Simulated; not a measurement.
Values are calculated unless marked as measured or tabulated.
Pr4+, configuration [Xe] 4f1.

Code: a radial shooting solver on a logarithmic mesh with Libxc functionals. Model: scalar-relativistic Kohn-Sham, PBE, spin-unpolarised, spherical densities, point nucleus.

Energy parts (Ry):
total: -18469.0064
kinetic: 19617.6401
electron-nucleus: -44606.8465
Hartree: 6948.1967
exchange-correlation: -427.9967

Orbitals (lengths in bohr, moments of r in powers of bohr):
| orbital | occ. | eigenvalue (Ry) | <1/r> |
|---|---|---|---|
| 1s | 2 | -3077.212 | 64.70 |
| 2s | 2 | -498.2341 | 14.93 |
| 2p | 6 | -446.1656 | 14.10 |
| 3s | 2 | -110.6001 | 5.430 |
| 3p | 6 | -94.11286 | 5.136 |
| 3d | 10 | -70.96925 | 4.873 |
| 4s | 2 | -25.00785 | 2.278 |
| 4p | 6 | -19.59082 | 2.104 |
| 4d | 10 | -11.83375 | 1.846 |
| 5s | 2 | -5.95151 | 0.9298 |
| 5p | 6 | -4.50830 | 0.8141 |
| 4f | 1 | -3.56823 | 1.362 |
| 5d | 0 | -2.63385 | 0.6172 |
| 6s | 0 | -2.19655 | 0.4267 |

The highest occupied level is 4f at -48.548 eV. Summed over all electrons, <r^2> = 34.29 bohr^2, which gives a Langevin (diamagnetic) susceptibility term of -27.2 x 10^-6 cm^3/mol.

The calculation behind this needed 0.19 s on one thread (processor not recorded).
